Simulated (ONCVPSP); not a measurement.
**Np (Z = 93), ONCV: configuration errors across variants**

ONCVPSP 4.0.1 input, shortened (lines: element, Z, core and valence counts, functional; n l f; lmax; l rc ep ncon nbas qcut; lloc lpopt rc5 dvloc0; l nproj debl; icmod fcfact rcfact), LDA (Perdew-Zunger), scalar-relativistic:

```
  Np 93.00   13    6        3      upf
    1    0    2.00
    2    0    2.00
    2    1    6.00
    3    0    2.00
    3    1    6.00
    3    2   10.00
    4    0    2.00
    4    1    6.00
    4    2   10.00
    4    3   14.00
    5    0    2.00
    5    1    6.00
    5    2   10.00
    5    3    4.00
    6    0    2.00
    6    1    6.00
    6    2    1.00
    7    0    1.50
    7    1    0.50
    3
    0    2.10    0.00    4    7    5.20
    1    2.35    0.00    4    7    6.50
    2    3.95    0.00    5    9    3.20
    3    1.55    0.00    3    8   12.60
    4    5    1.35    0.00
    0    2    3.90
    1    2    3.70
    2    2    2.70
    3    2    0.30
    3    3.50    1.35
```

All-electron excitation energies from the reference (eV): (1) 5f4 6s2 6p6 6d1 7s2 7p0 -1.657; (2) 5f4 6s2 6p6 6d1 7s1 7p0 5.391; (3) 5f4 6s2 6p6 6d1 7s0 7p0 17.948; (4) 5f4 6s1 6p6 6d1 7s2 7p0 53.617.

1 further variants failed, have other tests or too few solved ones, and are left out.

A true bound ghost makes a file unfit for plane-wave use even where its test errors are small: the radial tests pick states by their node count and pass the ghost by.

Errors AE − PS in meV (a dash: test not solved or not reliable):

| change | (1) | (2) | (3) | (4) | bound ghosts | GHOST(+) flags above zero |
| --- | --- | --- | --- | --- | --- | --- |
| base | +0.8 | -3.3 | -12 | -105 | s, d | p |
| p: nbas 9 | +0.8 | -3.3 | -12 | -106 | s, d | p |
| f: nproj 1 | +0.8 | -3.3 | -12 | -106 | s, d | p |
| local potential polynomial inside 1.35 bohr (lpopt 5, dvloc0 3.5 Ha) | +0.8 | -3.3 | -12 | -107 | s, d | none |

Question: Give the same row for: p: ncon 3, nbas 6.

Answer: +0.7, -3.3, -12, -107; bound ghosts: s, d; GHOST(+) flags above zero: p.

Cost: 5 timed runs behind this took 7.5 to 9.7 s of wall time each (median 8.3 s), on one thread (processor not recorded).
